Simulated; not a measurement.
Input (RI-MP2/cc-pVQZ): A basis named .json is the Basis Set Exchange file of that set.

Input:
```yaml
crystal:
  periodic: [false, false, false]
  atoms:
    - {symbol: C, position_ang: [1.58093010, 0.04953942, -0.02995235]}
    - {symbol: C, position_ang: [0.13464178, 0.21458987, 0.11555594]}
    - {symbol: C, position_ang: [-1.00848071, 0.68539638, 0.42164528]}
    - {symbol: C, position_ang: [-1.20181285, -0.59983899, -0.29285054]}
    - {symbol: H, position_ang: [1.92310216, -0.86717315, 0.45622775]}
    - {symbol: H, position_ang: [1.86685404, -0.00290909, -1.08319088]}
    - {symbol: H, position_ang: [2.09874659, 0.89600882, 0.42635425]}
    - {symbol: H, position_ang: [-1.43097948, -1.51079291, 0.25645335]}
    - {symbol: H, position_ang: [-1.48939321, -0.61325378, -1.34223451]}
basis:
  gaussian:
    orbitals: cc-pVQZ
    fitting: {mean_field: def2-universal-jkfit, correlation: cc-pVQZ-RIFIT.json}
magnetization: {spin_polarized: true, initial_magnetization: 1}
correlation: {method: mp2, electrons: outside_noble_gas}
```

End of the output:

```
integrals: 0.52 GiB planned
390 factors; integrals over basis functions are off by at most 3.9e0 eV
mean field: 1.26 GiB planned
mean field evaluation 1: about -4195.4160 eV, gradient 2.1e1 eV
mean field evaluation 2: about -4197.7934 eV, gradient 6.9e0 eV
mean field evaluation 4: about -4198.1763 eV, gradient 9.0e-1 eV
mean field evaluation 8: about -4198.2279 eV, gradient 3.5e-1 eV
mean field evaluation 16: about -4198.1654 eV, gradient 8.1e-1 eV
mean field -4198.25474484 eV, -154.2830161938 hartree, gradient 2.5e-6 eV, S^2 0.871494; 2 other end points of the search recorded, 0 dependent functions left out
4 core orbitals not correlated
803 factors; their error is unknown
reference -4198.25474484 eV, -154.2830161938 hartree; 11, 10 occupied and 355, 356 virtual orbitals, 803 factors
second order -18.00783442 eV of doubles, -0.00000000 eV of singles
Total energy: -4216.26257927 eV, -154.9447919027 hartree
```

The determinant is spin-contaminated: <S^2> is 0.87 against 0.75 for a pure state.
